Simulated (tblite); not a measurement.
C6H11N3.
SMILES with atom numbers: `[CH3:1][CH2:2][CH2:3][CH2:4][n:5]1[n:6][cH:7][cH:8][n:9]1` (hydrogens: H10, H11, H12 on C1; H13, H14 on C2; H15, H16 on C3; H17, H18 on C4; H19 on C7; H20 on C8)

Computed with GFN2-xTB (tblite), gas phase: L-BFGS steps from a force-field or distance-geometry start until the largest atomic force falls under 0.01 eV/Å.

The end geometry, which sets the zero of energy:
```
atom  x, y, z in Å
C1     -2.5765    1.1933   -0.4854
C2     -1.3308    0.3433   -0.7011
C3     -1.1178   -0.6377    0.4492
C4      0.1245   -1.5077    0.2442
N5      1.3182   -0.7138    0.2610
N6      1.8211   -0.2290    1.3685
C7      2.8815    0.4649    0.9805
C8      2.9740    0.3638   -0.4091
N9      1.9667   -0.3890   -0.8290
H10    -3.4602    0.5631   -0.4110
H11    -2.7156    1.8835   -1.3137
H12    -2.4904    1.7710    0.4322
H13    -1.4244   -0.2125   -1.6365
H14    -0.4597    0.9946   -0.7931
H15    -1.0082   -0.0887    1.3867
H16    -1.9874   -1.2912    0.5377
H17     0.0884   -2.0107   -0.7239
H18     0.1989   -2.2465    1.0462
H19     3.5039    0.9805    1.6816
H20     3.6887    0.7793   -1.0883
```

**Question.** These geometries come from the run, each turned onto the end geometry. Order them by energy, lowest first.
A.
```
atom  x, y, z in Å
C1     -2.6849    1.1519   -0.4977
C2     -1.3856    0.3802   -0.7100
C3     -1.1210   -0.5860    0.4473
C4      0.1387   -1.4399    0.2326
N5      1.3599   -0.6742    0.2586
N6      1.8830   -0.2278    1.3832
C7      2.9789    0.4042    1.0103
C8      3.0796    0.3029   -0.3987
N9      2.0439   -0.3877   -0.8281
H10    -3.5365    0.4740   -0.4286
H11    -2.8565    1.8325   -1.3303
H12    -2.6418    1.7347    0.4228
H13    -1.4572   -0.1781   -1.6465
H14    -0.5606    1.0887   -0.8085
H15    -1.0372   -0.0207    1.3818
H16    -1.9767   -1.2608    0.5645
H17     0.0885   -1.9637   -0.7275
H18     0.2116   -2.1944    1.0179
H19     3.6342    0.8850    1.7089
H20     3.8347    0.6897   -1.0552
```
B.
```
atom  x, y, z in Å
C1     -2.6835    1.1529   -0.4973
C2     -1.3887    0.3776   -0.7081
C3     -1.1152   -0.5853    0.4448
C4      0.1369   -1.4431    0.2368
N5      1.3499   -0.6730    0.2582
N6      1.8741   -0.2269    1.3733
C7      2.9776    0.4039    0.9996
C8      3.0784    0.3041   -0.3878
N9      2.0317   -0.3829   -0.8237
H10    -3.5299    0.4732   -0.4299
H11    -2.8581    1.8339   -1.3263
H12    -2.6393    1.7352    0.4202
H13    -1.4516   -0.1834   -1.6420
H14    -0.5592    1.0786   -0.8020
H15    -1.0139   -0.0245    1.3750
H16    -1.9649   -1.2610    0.5527
H17     0.0955   -1.9397   -0.7341
H18     0.2058   -2.1901    1.0348
H19     3.6250    0.8788    1.7056
H20     3.8244    0.6820   -1.0532
```
C.
```
atom  x, y, z in Å
C1     -2.6631    1.1504   -0.4976
C2     -1.3702    0.3725   -0.7079
C3     -1.1138   -0.5870    0.4522
C4      0.1297   -1.4512    0.2331
N5      1.3341   -0.6717    0.2624
N6      1.8561   -0.2203    1.3756
C7      2.9565    0.4144    0.9979
C8      3.0539    0.3140   -0.3910
N9      2.0099   -0.3805   -0.8212
H10    -3.5086    0.4690   -0.4285
H11    -2.8405    1.8331   -1.3242
H12    -2.6160    1.7314    0.4206
H13    -1.4342   -0.1926   -1.6409
H14    -0.5351    1.0698   -0.8001
H15    -0.9880   -0.0213    1.3777
H16    -1.9759   -1.2469    0.5711
H17     0.0939   -1.9338   -0.7455
H18     0.2018   -2.2096    1.0180
H19     3.6047    0.8850    1.7066
H20     3.7996    0.6859   -1.0617
```
D.
```
atom  x, y, z in Å
C1     -2.6728    1.1475   -0.4980
C2     -1.3935    0.3824   -0.7191
C3     -1.1112   -0.5932    0.4490
C4      0.1316   -1.4313    0.2216
N5      1.3603   -0.6739    0.2673
N6      1.8755   -0.2290    1.4218
C7      2.9813    0.4040    0.9968
C8      3.0838    0.3072   -0.3889
N9      2.0453   -0.3937   -0.8712
H10    -3.5423    0.4708   -0.4280
H11    -2.8572    1.8348   -1.3338
H12    -2.6428    1.7368    0.4259
H13    -1.4574   -0.1753   -1.6426
H14    -0.5590    1.0912   -0.8088
H15    -1.0399   -0.0182    1.3856
H16    -1.9815   -1.2627    0.5662
H17     0.0879   -1.9661   -0.7244
H18     0.2131   -2.1990    1.0209
H19     3.6376    0.8877    1.7146
H20     3.8362    0.6905   -1.0583
```
E.
```
atom  x, y, z in Å
C1     -2.6292    1.1668   -0.4976
C2     -1.3490    0.3654   -0.6970
C3     -1.1019   -0.5985    0.4612
C4      0.1260   -1.4830    0.2291
N5      1.3331   -0.7098    0.2570
N6      1.8373   -0.2393    1.3704
C7      2.9142    0.4345    0.9928
C8      3.0153    0.3359   -0.3965
N9      1.9965   -0.3951   -0.8268
H10    -3.4885    0.5033   -0.4305
H11    -2.7866    1.8455   -1.3318
H12    -2.5789    1.7524    0.4172
H13    -1.4206   -0.2019   -1.6273
H14    -0.5028    1.0483   -0.7916
H15    -0.9551   -0.0377    1.3865
H16    -1.9731   -1.2432    0.5894
H17     0.0784   -1.9631   -0.7502
H18     0.1932   -2.2425    1.0126
H19     3.5433    0.9347    1.6991
H20     3.7434    0.7379   -1.0693
```

**Answer.** E (0.002 eV), C (0.005 eV), B (0.010 eV), A (0.032 eV), D (0.208 eV).

In the order of the answer:

```csv
step,E above end (eV),largest force (eV/Å),rms force component (eV/Å),rms distance from end (Å),rms bond change (Å),bond most changed (Å)
41,0.002,0.02,0.006,0.056,0.000,C3–C4 +0.001
21,0.005,0.03,0.011,0.089,0.000,C4–N5 +0.001
6,0.010,0.07,0.026,0.103,0.001,C4–N5 +0.003
1,0.032,0.74,0.158,0.105,0.006,C7–C8 +0.020
0,0.208,3.05,0.628,0.107,0.018,N5–N9 +0.049
```
